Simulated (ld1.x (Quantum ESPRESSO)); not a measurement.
# Building the TM semilocal potential for I (PBE, scalar-relativistic).

Input for ld1.x (Quantum ESPRESSO) 7.5:

```
&input
   title='I', zed=53., rel=1, dft='PBE', iswitch=3,
   config='[Kr] 4d10 5s1.5 5p5.5',
   nld=3, rlderiv=1.30, eminld=-15.0, emaxld=5.0, deld=0.04
 /
 &inputp
   pseudotype=1, tm=.true., lloc=0,
   nlcc=.false.,
   file_pseudopw='I.pp', file_wfcaegen='ae.wfc', file_wfcncgen='nc.wfc'
 /
3
4P  2  1   6.00   0.00  0.90  0.90  0.0
4D  3  2  10.00   0.00  1.20  1.20  0.0
4S  1  0   2.00   0.00  0.85  0.85  0.0
 &test
   configts(1)='4s2 4p6 4d10 5s1.5 5p5.5'
 /
```

Command:

```bash
ld1.x < I.in > I.out
```

Output (shortened: banner, matrices, multipoles, cross overlaps and the repeated all-electron block are left out):

```
Program LD1 v.7.5
     --------------------------- All-electron run ----------------------------

     I
     scalar relativistic calculation

     atomic number is 53.00
     dft =PBE   lsd =0 sic =0 latt =0  beta=0.20 tr2=1.0E-14
     Exchange-correlation= PBE
                           (   1   4   3   4   0   0   0)
     mesh =1247 r(mesh) =  99.95380 a.u. xmin = -7.00 dx = 0.01250
     1 Ry =  13.60569312 eV, c = 137.03599908

     n l     nl                  e(Ry)          e(Ha)          e(eV)
     1 0     1S 1( 2.00)     -2424.4102     -1212.2051    -32985.7813
     2 0     2S 1( 2.00)      -374.6206      -187.3103     -5096.9724
     2 1     2P 1( 6.00)      -336.2308      -168.1154     -4574.6527
     3 0     3S 1( 2.00)       -75.6517       -37.8259     -1029.2945
     3 1     3P 1( 6.00)       -63.2130       -31.6065      -860.0561
     4 0     4S 1( 2.00)       -13.3244        -6.6622      -181.2881
     4 1     4P 1( 6.00)        -9.4267        -4.7133      -128.2567
     3 2     3D 1(10.00)       -44.5897       -22.2948      -606.6733
     4 2     4D 1(10.00)        -3.7440        -1.8720       -50.9393
     5 0     5S 1( 1.50)        -1.3062        -0.6531       -17.7715
     5 1     5P 1( 5.50)        -0.5406        -0.2703        -7.3558

     final scf error:  8.5E-15 reached in  24 iterations

     Etot =  -14232.419421 Ry,   -7116.209710 Ha, -193641.931036 eV

     Ekin =   14939.444316 Ry,    7469.722158 Ha,  203261.494793 eV
     Encl =  -34435.356753 Ry,  -17217.678376 Ha, -468516.896559 eV
     Eh   =    5625.462254 Ry,    2812.731127 Ha,   76538.313098 eV
     Exc  =    -361.969238 Ry,    -180.984619 Ha,   -4924.842367 eV

     normalization and overlap integrals

     s(1S/1S) =  1.000000  <r> =   0.0272  <r2> =    0.0010  r(max) =   0.0175
     s(2S/2S) =  1.000000  <r> =   0.1172  <r2> =    0.0162  r(max) =   0.0995
     s(2P/2P) =  1.000000  <r> =   0.1025  <r2> =    0.0128  r(max) =   0.0794
     s(3S/3S) =  1.000000  <r> =   0.3141  <r2> =    0.1127  r(max) =   0.2843
     s(3P/3P) =  1.000000  <r> =   0.3121  <r2> =    0.1130  r(max) =   0.2807
     s(4S/4S) =  1.000000  <r> =   0.7399  <r2> =    0.6184  r(max) =   0.6820
     s(4P/4P) =  1.000000  <r> =   0.7918  <r2> =    0.7144  r(max) =   0.7169
     s(3D/3D) =  1.000000  <r> =   0.2886  <r2> =    0.0986  r(max) =   0.2327
     s(4D/4D) =  1.000000  <r> =   0.9205  <r2> =    0.9923  r(max) =   0.7825
     s(5S/5S) =  1.000000  <r> =   1.9579  <r2> =    4.3459  r(max) =   1.6984
     s(5P/5P) =  1.000000  <r> =   2.4546  <r2> =    6.9649  r(max) =   2.0233

     ------------------------ End of All-electron run ------------------------

     --------------------- Generating NC pseudopotential ---------------------

      Generating local pot.: lloc=0, matching radius rcloc =   0.8500

      Wfc   4P  rcut= 0.909  Using Troullier-Martins method

      Wfc   4D  rcut= 1.197  Using Troullier-Martins method

     ------------------- End of pseudopotential generation -------------------

     Computing logarithmic derivative in   1.29820
     Computing logarithmic derivative in   1.29820
     Computing the partial wave expansion
       no projector for channel:   0
     R is outside the sphere for l=    1 j= 0.00
     R is outside the sphere for l=    2 j= 0.00

     ---------------------- Testing the pseudopotential ----------------------

     I
     scalar relativistic calculation

     atomic number is 53.00   valence charge is 25.00
     dft =PBE   lsd =0 sic =0 latt =0  beta=0.20 tr2=1.0E-14
     mesh =1247 r(mesh) =  99.95380 xmin = -7.00 dx = 0.01250

     n l     nl             e AE (Ry)        e PS (Ry)    De AE-PS (Ry)
     1 0     4S   1( 2.00)      -13.32443      -13.32473        0.00031
     2 1     4P   1( 6.00)       -9.42670       -9.42691        0.00021
     3 2     4D   1(10.00)       -3.74397       -3.74401        0.00004
     2 0     5S   1( 1.50)       -1.30618       -1.34406        0.03787  !
     3 1     5P   1( 5.50)       -0.54064       -0.55170        0.01105  !

     eps = 8.3E-15  iter = 23

     Etot =  -14232.419421 Ry,   -7116.209710 Ha, -193641.931036 eV
     Etotps =  -594.368323 Ry,    -297.184162 Ha,   -8086.793007 eV

     Ekin =     194.386381 Ry,      97.193191 Ha,    2644.761447 eV
     Encl =   -1222.325278 Ry,    -611.162639 Ha,  -16630.582630 eV
     Ehrt =     482.011477 Ry,     241.005738 Ha,    6558.100235 eV
     Ecxc =     -43.878003 Ry,     -21.939002 Ha,    -596.990650 eV
     Epseu=      -4.562899 Ry,      -2.281450 Ha,     -62.081409 eV

     ---------------------- End of pseudopotential test ----------------------
```

Generation and configuration tests took about 3.2 s on one core of a shared server CPU.

Transferability test of the new file with ld1.x, input:

```
&input
   title='I', zed=53., rel=1, dft='PBE', iswitch=2,
   config='[Kr] 4d10 5s1.5 5p5.5'
 /
 &test
   file_pseudo='I.pp', nconf=8,
   configts(1)='4s2 4p6 4d10 5s1.5 5p5.5',
   configts(2)='4s2 4p6 4d10 5s2 5p5',
   configts(3)='4s2 4p6 4d10 5s2 5p4',
   configts(4)='4s2 4p6 4d10 5s2 5p3',
   configts(5)='4s1 4p6 4d10 5s2 5p5',
   configts(6)='4s2 4p6 4d10 5s2 5p5.3',
   configts(7)='4s2 4p6 4d9 5s2 5p6',
   configts(8)='4s2 4p6 4d9 5s2 5p5'
 /
```

```bash
ld1.x < I.test.in > I.test.out
```

Pseudopotential blocks of its output, shortened (energy terms left out):

```
     ---------------------- Testing the pseudopotential ----------------------

     n l     nl             e AE (Ry)        e PS (Ry)    De AE-PS (Ry)
     1 0     4S   1( 2.00)      -13.32443      -13.32473        0.00031
     2 1     4P   1( 6.00)       -9.42670       -9.42691        0.00021
     3 2     4D   1(10.00)       -3.74397       -3.74401        0.00004
     2 0     5S   1( 1.50)       -1.30618       -1.34406        0.03787  !
     3 1     5P   1( 5.50)       -0.54064       -0.55170        0.01105  !

     eps = 4.1E-15  iter = 21

     Etot =  -14232.419421 Ry,   -7116.209710 Ha, -193641.931036 eV
     Etotps =  -594.368324 Ry,    -297.184162 Ha,   -8086.793025 eV

     ---------------------- End of pseudopotential test ----------------------

          ---------------------- Testing the pseudopotential ----------------------

     n l     nl             e AE (Ry)        e PS (Ry)    De AE-PS (Ry)
     1 0     4S   1( 2.00)      -13.27346      -13.27125       -0.00221
     2 1     4P   1( 6.00)       -9.37618       -9.37408       -0.00210
     3 2     4D   1(10.00)       -3.69545       -3.69352       -0.00192
     2 0     5S   1( 2.00)       -1.27940       -1.31613        0.03673  !
     3 1     5P   1( 5.00)       -0.52079       -0.53124        0.01044  !

     eps = 5.0E-15  iter = 21

     Etot =  -14232.800439 Ry,   -7116.400219 Ha, -193647.115053 eV
     Etotps =  -594.762646 Ry,    -297.381323 Ha,   -8092.158043 eV
     dEtot_ae =      -0.381018 Ry
     dEtot_ps =      -0.394322 Ry,   Delta E=       0.013303 Ry

     ---------------------- End of pseudopotential test ----------------------

          ---------------------- Testing the pseudopotential ----------------------

     n l     nl             e AE (Ry)        e PS (Ry)    De AE-PS (Ry)
     1 0     4S   1( 2.00)      -13.97663      -13.98108        0.00444
     2 1     4P   1( 6.00)      -10.07894      -10.08346        0.00453
     3 2     4D   1(10.00)       -4.39627       -4.40086        0.00459
     2 0     5S   1( 2.00)       -1.92933       -1.97298        0.04365  !
     3 1     5P   1( 4.00)       -1.12812       -1.14410        0.01598  !

     eps = 2.0E-15  iter = 21

     Etot =  -14231.982320 Ry,   -7115.991160 Ha, -193635.983973 eV
     Etotps =  -593.931089 Ry,    -296.965544 Ha,   -8080.844133 eV
     dEtot_ae =       0.437101 Ry
     dEtot_ps =       0.437235 Ry,   Delta E=      -0.000134 Ry

     ---------------------- End of pseudopotential test ----------------------

          ---------------------- Testing the pseudopotential ----------------------

     n l     nl             e AE (Ry)        e PS (Ry)    De AE-PS (Ry)
     1 0     4S   1( 2.00)      -14.77297      -14.78431        0.01134  !
     2 1     4P   1( 6.00)      -10.87440      -10.88573        0.01133  !
     3 2     4D   1(10.00)       -5.18798       -5.19916        0.01118  !
     2 0     5S   1( 2.00)       -2.64620       -2.69722        0.05102  !
     3 1     5P   1( 3.00)       -1.79929       -1.82097        0.02168  !

     eps = 4.9E-15  iter = 22

     Etot =  -14230.523651 Ry,   -7115.261826 Ha, -193616.137781 eV
     Etotps =  -592.453216 Ry,    -296.226608 Ha,   -8060.736651 eV
     dEtot_ae =       1.895769 Ry
     dEtot_ps =       1.915108 Ry,   Delta E=      -0.019339 Ry

     ---------------------- End of pseudopotential test ----------------------

          ---------------------- Testing the pseudopotential ----------------------

     n l     nl             e AE (Ry)        e PS (Ry)    De AE-PS (Ry)
     1 0     4S   1( 1.00)      -14.67925      -14.66722       -0.01203  !
     2 1     4P   1( 6.00)      -10.74489      -10.73319       -0.01170  !
     3 2     4D   1(10.00)       -4.98185       -4.97097       -0.01088  !
     2 0     5S   1( 2.00)       -2.09688       -2.14563        0.04875  !
     3 1     5P   1( 5.00)       -1.23731       -1.25433        0.01702  !

     eps = 1.5E-15  iter = 28

     Etot =  -14218.842605 Ry,   -7109.421302 Ha, -193457.209045 eV
     Etotps =  -580.805212 Ry,    -290.402606 Ha,   -7902.257481 eV
     dEtot_ae =      13.576816 Ry
     dEtot_ps =      13.563112 Ry,   Delta E=       0.013704 Ry

     ---------------------- End of pseudopotential test ----------------------

          ---------------------- Testing the pseudopotential ----------------------

     n l     nl             e AE (Ry)        e PS (Ry)    De AE-PS (Ry)
     1 0     4S   1( 2.00)      -13.08460      -13.08039       -0.00421
     2 1     4P   1( 6.00)       -9.18736       -9.18327       -0.00409
     3 2     4D   1(10.00)       -3.50690       -3.50300       -0.00390
     2 0     5S   1( 2.00)       -1.10122       -1.13592        0.03471  !
     3 1     5P   1( 5.30)       -0.35438       -0.36316        0.00878  !

     eps = 9.6E-15  iter = 22

     Etot =  -14232.931472 Ry,   -7116.465736 Ha, -193648.897846 eV
     Etotps =  -594.896596 Ry,    -297.448298 Ha,   -8093.980520 eV
     dEtot_ae =      -0.512051 Ry
     dEtot_ps =      -0.528271 Ry,   Delta E=       0.016220 Ry

     ---------------------- End of pseudopotential test ----------------------

          ---------------------- Testing the pseudopotential ----------------------

     n l     nl             e AE (Ry)        e PS (Ry)    De AE-PS (Ry)
     1 0     4S   1( 2.00)      -13.83157      -13.81402       -0.01756  !
     2 1     4P   1( 6.00)       -9.90849       -9.89231       -0.01618  !
     3 2     4D   1( 9.00)       -4.16832       -4.15352       -0.01480  !
     2 0     5S   1( 2.00)       -1.41343       -1.45386        0.04043  !
     3 1     5P   1( 6.00)       -0.59878       -0.61016        0.01137  !

     eps = 6.6E-15  iter = 22

     Etot =  -14229.429642 Ry,   -7114.714821 Ha, -193601.253019 eV
     Etotps =  -591.409635 Ry,    -295.704818 Ha,   -8046.538009 eV
     dEtot_ae =       2.989779 Ry
     dEtot_ps =       2.958689 Ry,   Delta E=       0.031090 Ry

     ---------------------- End of pseudopotential test ----------------------

          ---------------------- Testing the pseudopotential ----------------------

     n l     nl             e AE (Ry)        e PS (Ry)    De AE-PS (Ry)
     1 0     4S   1( 2.00)      -14.56003      -14.54886       -0.01118  !
     2 1     4P   1( 6.00)      -10.63643      -10.62659       -0.00984  !
     3 2     4D   1( 9.00)       -4.89422       -4.88564       -0.00858  !
     2 0     5S   1( 2.00)       -2.08844       -2.13571        0.04727  !
     3 1     5P   1( 5.00)       -1.23376       -1.25055        0.01679  !

     eps = 9.5E-16  iter = 21

     Etot =  -14228.519390 Ry,   -7114.259695 Ha, -193588.868419 eV
     Etotps =  -590.485039 Ry,    -295.242519 Ha,   -8033.958233 eV
     dEtot_ae =       3.900030 Ry
     dEtot_ps =       3.883286 Ry,   Delta E=       0.016745 Ry

     ---------------------- End of pseudopotential test ----------------------
```
